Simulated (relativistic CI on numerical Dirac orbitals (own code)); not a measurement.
## Forbidden transitions in Th XXXIII

Method of calculation: Dirac-Coulomb-Breit CI, orbitals from a KLI potential per configuration, model QED, unscaled Slater integrals (own radial code, finite nucleus).

CI space (outside the closed core [Ar] 3d10): 4s²4p⁶4d¹⁰4f¹², 4s²4p⁶4d¹⁰4f¹¹5s, 4s²4p⁶4d⁹4f¹³, 4s²4p⁶4d¹⁰4f¹⁰5s², 4s²4p⁶4d¹⁰4f¹¹5p, 4s²4p⁶4d⁸4f¹⁴, 4s²4p⁶4d¹⁰4f¹⁰5s5p, 4s²4p⁵4d¹⁰4f¹³, 4s²4p⁶4d¹⁰4f¹¹5d, 4s²4p⁶4d¹⁰4f¹⁰5p², 4s²4p⁶4d¹⁰4f¹⁰5s5d, 4s²4p⁶4d⁹4f¹¹5s², 4s²4p⁶4d⁹4f¹²5s, 4s²4p⁶4d¹⁰4f¹¹5f, 4s4p⁶4d¹⁰4f¹³, 4s²4p⁶4d¹⁰4f¹¹6s, 4s²4p⁴4d¹⁰4f¹⁴, 4s²4p⁶4d⁹4f¹²5p, 4s²4p⁶4d⁸4f¹³5s, 4s²4p⁶4d¹⁰4f¹¹6p, 4s²4p⁶4d¹⁰4f¹¹5g, 4s²4p⁶4d¹⁰4f¹¹6d, 4s²4p⁵4d⁹4f¹⁴, 4s²4p⁶4d⁸4f¹³5d, 4s²4p⁶4d¹⁰4f¹¹7s, 4s²4p⁵4d¹⁰4f¹²5s, 4p⁶4d¹⁰4f¹⁴, 4s4p⁶4d⁹4f¹⁴, 4s4p⁶4d¹⁰4f¹²5s, 4s²4p⁴4d¹⁰4f¹³5s, 4s4p⁵4d¹⁰4f¹⁴, 4s4p⁵4d¹⁰4f¹³5s, 4s4p⁶4d¹⁰4f¹²6s. Levels of other configurations are missing.

| λ vac (nm) | Lower | Upper | Type | A (s⁻¹) | E lower (cm⁻¹) | E upper (cm⁻¹) |
| --- | --- | --- | --- | --- | --- | --- |
| 67.885 | 4s²4p⁶4d¹⁰4f¹² ³H6 [1] | 4s²4p⁶4d¹⁰4f¹² ¹I6 [9] | M1 | 3.72e+03 | 0 | 147308 |
| 71.426 | 4s²4p⁶4d¹⁰4f¹² ³P1 [10] | 4s²4p⁶4d¹⁰4f¹² ¹S0 [13] | M1 | 4.24e+04 | 159495 | 299499 |
| 76.391 | 4s²4p⁶4d¹⁰4f¹¹5s ⁵I°8 [14] | 4s²4p⁶4d¹⁰4f¹¹5s ³K°8 [35] | M1 | 8.64e+03 | 1290739 | 1421645 |
| 80.164 | 4s²4p⁶4d¹⁰4f¹¹5s ³G°4 [75] | 4s²4p⁶4d¹⁰4f¹¹5s ³F°3 [93] | M1 | 1.59e+04 | 1544824 | 1669568 |
| 80.869 | 4s²4p⁶4d¹⁰4f¹¹5s ³K°8 [35] | 4s²4p⁶4d¹⁰4f¹¹5s ¹L°8 [76] | M1 | 7.37e+03 | 1421645 | 1545301 |
| 86.927 | 4s²4p⁶4d¹⁰4f¹¹5s ⁵G°5 [38] | 4s²4p⁶4d¹⁰4f¹¹5s ³G°4 [75] | M1 | 1.45e+04 | 1429785 | 1544824 |
| 87.937 | 4s²4p⁶4d¹⁰4f¹¹5s ³K°7 [37] | 4s²4p⁶4d¹⁰4f¹¹5s ³L°7 [73] | M1 | 6.75e+03 | 1427545 | 1541263 |
| 90.192 | 4s²4p⁶4d¹⁰4f¹² ³F3 [6] | 4s²4p⁶4d¹⁰4f¹² ¹D2 [12] | M1 | 1.36e+04 | 94170 | 205045 |
| 94.140 | 4s²4p⁶4d¹⁰4f¹² ¹D2 [3] | 4s²4p⁶4d¹⁰4f¹² ³P1 [10] | M1 | 5.16e+03 | 53270 | 159495 |
| 101.53 | 4s²4p⁶4d¹⁰4f¹¹5s ³K°8 [35] | 4s²4p⁶4d¹⁰4f¹¹5s ³I°7 [68] | M1 | 6.27e+03 | 1421645 | 1520139 |
| 113.95 | 4s²4p⁶4d¹⁰4f¹² ³H5 [4] | 4s²4p⁶4d¹⁰4f¹² ³H4 [11] | M1 | 1.42e+04 | 76419 | 164180 |
| 121.96 | 4s²4p⁶4d¹⁰4f¹² ³F4 [2] | 4s²4p⁶4d¹⁰4f¹² ³F3 [6] | M1 | 8.56e+03 | 12177 | 94170 |
| 126.35 | 4s²4p⁶4d¹⁰4f¹¹5s ⁵I°8 [14] | 4s²4p⁶4d¹⁰4f¹¹5s ⁵I°7 [22] | M1 | 1.34e+04 | 1290739 | 1369883 |
| 126.38 | 4s²4p⁶4d¹⁰4f¹² ¹D2 [3] | 4s²4p⁶4d¹⁰4f¹² ³P2 [8] | M1 | 6.41e+03 | 53270 | 132399 |
| 128.21 | 4s²4p⁶4d¹⁰4f¹² ³F4 [2] | 4s²4p⁶4d¹⁰4f¹² ³F4 [5] | M1 | 4.87e+03 | 12177 | 90175 |
| 130.86 | 4s²4p⁶4d¹⁰4f¹² ³H6 [1] | 4s²4p⁶4d¹⁰4f¹² ³H5 [4] | M1 | 1.13e+04 | 0 | 76419 |
| 135.13 | 4s²4p⁶4d¹⁰4f¹² ³F4 [5] | 4s²4p⁶4d¹⁰4f¹² ³H4 [11] | M1 | 3.15e+03 | 90175 | 164180 |
| 137.66 | 4s²4p⁶4d¹⁰4f¹² ³P2 [8] | 4s²4p⁶4d¹⁰4f¹² ¹D2 [12] | M1 | 5.55e+03 | 132399 | 205045 |
| 143.09 | 4s²4p⁶4d¹⁰4f¹¹5s ³H°6 [18] | 4s²4p⁶4d¹⁰4f¹¹5s ⁵G°6 [29] | M1 | 2.75e+03 | 1338272 | 1408160 |
| 147.37 | 4s²4p⁶4d¹⁰4f¹¹5s ³I°7 [15] | 4s²4p⁶4d¹⁰4f¹¹5s ⁵I°6 [23] | M1 | 1.19e+04 | 1307278 | 1375134 |

Terms are leading LS components. Brackets give the number of a level in order of energy, since labels repeat. The list gives strong lines, with weight on those to low levels, among the lowest 400 of 9956 levels, so that lines to higher ones, which can be the strongest, are missing. Levels whose partners in the same complex of configurations lie outside the list can be far off, and so can their lines. Rates are taken at the computed energies, electric ones in the length gauge.

At this charge energies of transitions that change n are usually good to better than 1 %, and those within a shell (Δn = 0) to a few per cent. Terms inside the open d or f shell come out 10 to 20 % too wide with unscaled integrals.

LS names give the leading component of a level, which can be under half, so a name can repeat, a term be missing and a line seem to break the LS rules.

The run behind this took 17 s of wall time on one thread (processor not recorded).
